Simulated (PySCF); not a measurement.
# Working out the ionisation energy of Rn

Rn [Rn] (1S) → Rn⁺ [Xe] 4f14 5d10 6s2 6p5 (2P). Computed with PySCF 2.14 in aug-cc-pVTZ-PP with ECP60MDF (6s5p4d2f, 55 functions), with a scalar-relativistic core potential. Frozen: 5s2 5p6 5d10. Energies in hartree (1 hartree = 27.21139 eV):

```
             part   Rn (lower)  Rn⁺ (upper)
              UHF  -287.542781  -287.147024
MP2 opposite-spin    -0.098039    -0.078609
    MP2 same-spin    -0.031993    -0.022916
```

What does Hartree-Fock give?

(-287.147024) − (-287.542781) = 0.395757 hartree = 10.769 eV.

What do MP2 and SCS-MP2 (6/5 opposite-spin, 1/3 same-spin) give?

The opposite-spin parts differ by 0.529 eV and the same-spin parts by 0.247 eV. MP2: 10.769 + (0.529) + (0.247) = 11.545 eV. SCS-MP2: 10.769 + 1.2 × (0.529) + (0.247)/3 = 11.486 eV.

Reference: 10.748 eV (measured; NIST Atomic Spectra Database, ionization energies), between the lowest levels; spin-orbit coupling is absent from the calculation.

What remains against the reference includes basis incompleteness, the frozen core and correlation beyond second order.
